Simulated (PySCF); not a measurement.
Geometry (Å), atoms numbered from 1 in this order:
```xyz
20

Cu   -0.821   -1.639   -0.080
O     1.060   -1.209   -0.116
C     1.498   -0.021   -0.038
C     2.998    0.106   -0.096
C     0.727    1.141    0.093
C    -0.686    1.206    0.147
C    -1.302    2.579    0.232
N    -1.476    0.159    0.092
H     3.347    1.144   -0.013
H     3.442   -0.494    0.714
H     3.359   -0.324   -1.043
H     1.263    2.089    0.151
H    -0.697    3.251    0.856
H    -2.321    2.538    0.645
H    -1.358    3.026   -0.774
H    -2.459    0.410    0.142
C    -1.034   -3.574   -0.235
C    -2.168   -3.053   -0.148
H    -0.263   -4.328   -0.329
H    -3.248   -2.992   -0.101
```

[PySCF 2.14: B3LYP/pcSseg-1 (pcSseg-2 on Cu) with gauge-including orbitals; geometry from PBE0-D3(BJ)/def2-SVP; one computed conformer; one averaged value for each set of equivalent atoms; non-relativistic; no solvent]

δ = σ(ref) − σ, references computed at the same level: ¹³C and ¹H vs TMS; ¹⁷O vs H2O; ¹⁵N against NH3.

```json
{"atoms": "C6", "nucleus": "¹³C", "count": "1", "δ (ppm)": "174.6"}
{"atoms": "C7", "nucleus": "¹³C", "count": "1", "δ (ppm)": "?"}
{"atoms": "H16", "nucleus": "¹H", "count": "1", "δ (ppm)": "5.85"}
{"atoms": "H9/H10/H11", "nucleus": "¹H", "count": "3", "δ (ppm)": "1.91"}
{"atoms": "H12", "nucleus": "¹H", "count": "1", "δ (ppm)": "4.75"}
{"atoms": "C3", "nucleus": "¹³C", "count": "1", "δ (ppm)": "189.9"}
{"atoms": "O2", "nucleus": "¹⁷O", "count": "1", "δ (ppm)": "314.0"}
{"atoms": "C17/C18", "nucleus": "¹³C", "count": "2", "δ (ppm)": "?"}
{"atoms": "H13/H14/H15", "nucleus": "¹H", "count": "3", "δ (ppm)": "1.88"}
{"atoms": "N8", "nucleus": "¹⁵N", "count": "1", "δ (ppm)": "194.0"}
{"atoms": "H19/H20", "nucleus": "¹H", "count": "2", "δ (ppm)": "5.44"}
{"atoms": "C5", "nucleus": "¹³C", "count": "1", "δ (ppm)": "?"}
{"atoms": "C4", "nucleus": "¹³C", "count": "1", "δ (ppm)": "?"}
```

Q: Complete the table.

A: 
- C5: 97.1 ppm, carbon bonded to 2 C, H
- C17/C18: 95.7 ppm, carbon bonded to C, Cu, H
- C7: 30.9 ppm, carbon bonded to C, 3 H
- C4: 29.2 ppm, carbon bonded to C, 3 H

OH/NH shifts are gas-phase values; hydrogen bonding in solution moves them, usually downfield. Shifts are as computed, not scaled to solution data. Of 1328 compounds with measured shifts, 309 miss one by over three times the rms of a fit or turn the order of signals round; such compounds aren't used in these exercises. Signals without a measured value on file couldn't be tested in this way. Unscaled 17O shifts of doubly bonded oxygen tend to come out too high, by tens of ppm or more. Experimental scales use liquid or dissolved standards, which lie at an offset from isolated NH3 (liquid NH3: subtract about 20 ppm) and H2O (liquid H2O: subtract about 36 ppm). Unscaled 15N shifts of sp2 nitrogen often come out too high even then, by a few to some tens of ppm.

Run time: the B3LYP/pcSseg-1 Cu:pcSseg-2 NMR shielding run behind this (20 atoms in its input) took 31 s of wall time on 2 threads of Intel Xeon 6975P-C, with a peak memory of 2.2 GiB. The host was shared with other jobs.
